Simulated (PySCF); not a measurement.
A TDDFT job was run through a driver script with this input:

```
{"job": {"kind": "uv", "xc": "wB97X-D", "basis": "def2-SVPD", "nstates": 8, "ntriplets": 3}, "charge": 0, "multiplicity": 1}
C      1.450844    -0.090522     0.143283
C      0.443773    -1.103985    -0.332824
C     -0.872953    -0.920085     0.372753
C     -0.701828    -0.428541    -1.037376
C     -0.661639     1.017405    -0.528787
C      0.503300     1.045842     0.423657
C     -0.832688     0.525815     0.881667
H      2.181151     0.160286    -0.627624
H      1.976610    -0.420814     1.040563
H      0.759034    -2.089532    -0.638523
H     -1.482179    -1.712399     0.768717
H     -1.151711    -0.762995    -1.954600
H     -1.079023     1.874081    -1.026518
H      0.871898     1.988674     0.796904
H     -1.409002     0.924759     1.696799
```

Its output, with some lines taken out ([cut]):

```
coarse grid: 12568 points
cycle   1  E = -271.1191022750  dE =  1.995e+00  |g| = 2.433e-01  |ddm| = 8.723e+00
cycle   2  E = -271.1341008639  dE = -1.500e-02  |g| = 1.539e-01  |ddm| = 9.349e-01
cycle   3  E = -271.1395294513  dE = -5.429e-03  |g| = 4.680e-02  |ddm| = 5.675e-01
cycle   4  E = -271.1400797596  dE = -5.503e-04  |g| = 5.708e-03  |ddm| = 2.038e-01
cycle   5  E = -271.1400888709  dE = -9.111e-06  |g| = 2.006e-03  |ddm| = 3.093e-02
final grid: 121432 points
cycle   6  E = -271.1826644422  dE = -1.713e-04  |g| = 6.495e-03  |ddm| = 3.541e-01
cycle   7  E = -271.1826684259  dE = -3.984e-06  |g| = 5.483e-03  |ddm| = 5.045e-02
cycle   8  E = -271.1826750116  dE = -6.586e-06  |g| = 4.911e-04  |ddm| = 2.073e-02
cycle   9  E = -271.1826751016  dE = -9.003e-08  |g| = 1.282e-04  |ddm| = 4.194e-03
cycle  10  E = -271.1826751071  dE = -5.471e-09  |g| = 2.861e-05  |ddm| = 8.216e-04
cycle  11  E = -271.1826751074  dE = -2.902e-10  |g| = 1.495e-05  |ddm| = 1.983e-04
converged SCF energy = -271.1826751074

[cut]

Singlet excitations
state   eV       nm        f      main configurations
[cut]
  2   6.9973    177.2   0.00000   H->L+1 0.86, H->L+7 0.09
  3   7.5250    164.8   0.00000   H->L+2 0.83, H->L+4 0.11
[cut]
  5   7.9791    155.4   0.00000   H-1->L 0.45, H->L+7 0.41
  6   8.1135    152.8   0.00000   H-1->L 0.44, H->L+7 0.41
  7   8.1631    151.9   0.01847   H->L+4 0.71, H->L+10 0.11, H->L+2 0.11
  8   8.1884    151.4   0.00283   H->L+5 0.49, H-1->L+1 0.23, H->L+3 0.11

[cut]
```

Method used: TDDFT wB97X-D/def2-SVPD, vertical, gas phase, core orbitals frozen in the response in PySCF 2.14.0, density-fitted response routines. Isolated species at its GFN2-xTB geometry, gas phase.

**Question.** Restore the lines that were cut, in order.

**Answer.** 
```
Static polarisability (au): isotropic 66.609, principal 63.234 67.240 69.354
  1   6.7894    182.6   0.00015   H->L 0.93
  4   7.7066    160.9   0.00320   H->L+3 0.74, H->L+5 0.18
Triplet excitations (Tamm-Dancoff, eV): 6.4241 6.7254 7.4193
```

**Question.** Give the energy of state 5 in hartree, cm⁻¹ and kJ/mol.

**Answer.** 0.29323 hartree, 64356 cm⁻¹, 769.9 kJ/mol.

**Question.** What is the polarisability anisotropy, √(½[(α1 − α2)² + (α2 − α3)² + (α3 − α1)²])?

**Answer.** 5.38 au.

**Question.** What is the total energy of state 5 at this geometry?

**Answer.** -271.18268 + 0.29323 = -270.88945 hartree.

**Question.** Which species is it?

**Answer.** `[C@H]12[C@H]3[C@H]4[C@@H]2[C@H]4C[C@@H]13` (C7H8), point group C2v.

The SCF starts on a coarse grid; the energy jumps when the final grid takes over, and dE counts afresh there. H and L stand for HOMO and LUMO.

Time: 41 s. Hardware: an Arm Neoverse V1 with one thread, on a shared host.

Note: wB97X-D ran without an empirical dispersion term, which enters the total energy and its gradient alone.
